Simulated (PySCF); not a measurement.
Compound: Cu(IH)H, C₃H₅CuN₂ (singlet state).
Structure used (PBE0-D3(BJ)/def2-SVP), in Å, numbered top down from 1:
```xyz
11
C3H5CuN2 angstrom
Cu    -0.002   -0.025   -2.618
C      0.008   -0.015   -0.696
N     -0.810    0.654    0.149
C     -0.513    0.430    1.476
C      0.543   -0.425    1.480
N      0.831   -0.671    0.154
H     -1.550    1.256   -0.187
H     -1.065    0.881    2.296
H      1.099   -0.865    2.302
H      1.571   -1.275   -0.177
H     -0.013   -0.030   -4.148
```

The closed-shell ground state was solved at several levels (PySCF, density fitting, gas phase, non-relativistic).

```csv
level,basis functions,total energy (Eh),HOMO (eV),LUMO (eV),gap (eV),dipole (D)
B3LYP/pcSseg-1 (pcSseg-2 on Cu),183,-1867.4131,-5.14,-0.40,4.74,8.59
PBE/pcJ-1 (pcSseg-1 on Cu),230,-1866.6715,-4.14,-1.05,3.09,8.06
CAM-B3LYP/def2-SVPD,174,-1866.9456,-6.70,0.60,7.30,8.89
PBE0/pcSseg-1 (pcSseg-2 on Cu),183,-1866.8437,-5.28,-0.19,5.09,8.69
```

Estimate the row for PBE/pcSseg-1 (pcSseg-2 on Cu), a basis of 183 functions; the other rows only guide the guess.

Total energy -1866.8545 Eh, HOMO -4.21 eV, LUMO -1.14 eV, gap 3.07 eV, dipole 8.18 D.

Over all these levels, which gives the widest orbital gap and which the narrowest?

CAM-B3LYP/def2-SVPD (range-separated hybrid) has the widest, 7.30 eV, and PBE/pcSseg-1 (pcSseg-2 on Cu) (GGA) the narrowest, 3.07 eV. Functional and basis both differ between the two, so the spread mixes both effects.

In the pcSseg-1 (pcSseg-2 on Cu) basis, how does the gap go with the fixed share of exact exchange?

PBE (0 %) 3.07 eV; B3LYP (20 %) 4.74 eV; PBE0 (25 %) 5.09 eV. Each rise in the share widens the gap here.

How far do the dipole and the HOMO energy spread over the levels?

The dipole runs from 8.06 to 8.89 D (mean 8.48 D) and the HOMO from -6.70 to -4.14 eV.

Wall time of the runs with 11 atoms in the input: B3LYP/pcSseg-1 Cu:pcSseg-2 NMR shielding, 19 s; PBE0/pcSseg-1 Cu:pcSseg-2 NMR shielding, 29 s; PBE/pcSseg-1 Cu:pcSseg-2 NMR shielding, 36 s; PBE/pcJ-1 Cu:pcSseg-1 indirect spin-spin coupling, 40 s; TDDFT CAM-B3LYP/def2-SVPD, 63 s. They ran on one thread of Arm Neoverse V1. This isn't a like-for-like benchmark. The hosts were shared, so the times are rough.
